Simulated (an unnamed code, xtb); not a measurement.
# Ranking isomers of C4H3BrCl2

3 gas-phase structures of C4H3BrCl2, from a drawn sample of its isomers (lower ones may exist). Each was relaxed with GFN2-xTB; where two conformers were screened, the lower at r2SCAN-D4/def2-SVP//GFN2-xTB is listed:

A. `ClC(Cl)[C@@H]1C=C1Br`, a singlet
B. `ClCC#C[C@H](Cl)Br`, a singlet
C. `Cl[C@@H](Br)C1=C[C@@H]1Cl`, a singlet

Question: Which do you expect lowest at r2SCAN-D4/def2-SVP//GFN2-xTB, and how would the others follow?

Answer: Calculated order at r2SCAN-D4/def2-SVP//GFN2-xTB: B (0.0), C (4.9), A (7.1) kcal/mol.

Energies above the lowest of each column, in kcal/mol; the last columns are at r2SCAN-D4/def2-SVP geometries:

```json
{"structure": "B", "GFN2-xTB": "0.0", "HF/STO-3G": "0.0", "r2SCAN-D4/def2-SVP//GFN2-xTB": "0.0", "r2SCAN-D4/def2-SVP": "0.0", "CCSD(T)/def2-SVP + ΔMP2/def2-TZVPP": "0.0"}
{"structure": "C", "GFN2-xTB": "15.1", "HF/STO-3G": "17.2", "r2SCAN-D4/def2-SVP//GFN2-xTB": "4.9", "r2SCAN-D4/def2-SVP": "5.1", "CCSD(T)/def2-SVP + ΔMP2/def2-TZVPP": "11.1"}
{"structure": "A", "GFN2-xTB": "16.5", "HF/STO-3G": "15.9", "r2SCAN-D4/def2-SVP//GFN2-xTB": "7.1", "r2SCAN-D4/def2-SVP": "7.4", "CCSD(T)/def2-SVP + ΔMP2/def2-TZVPP": "12.5"}
```

Every level run on B puts it lowest or level with the lowest. Flexible structures stand in one conformer each, not always the lowest. ΔMP2 is the change of the MP2 energy from the smaller to the larger basis.

Programs: unnamed code, xtb 6.7.1.

Wall time of the runs with 10 atoms in the input: unnamed code (15 runs), 0.26 to 35 s each. They ran on 4 threads of Arm Neoverse V1. The hosts were shared with other jobs. The unnamed code was a development build.
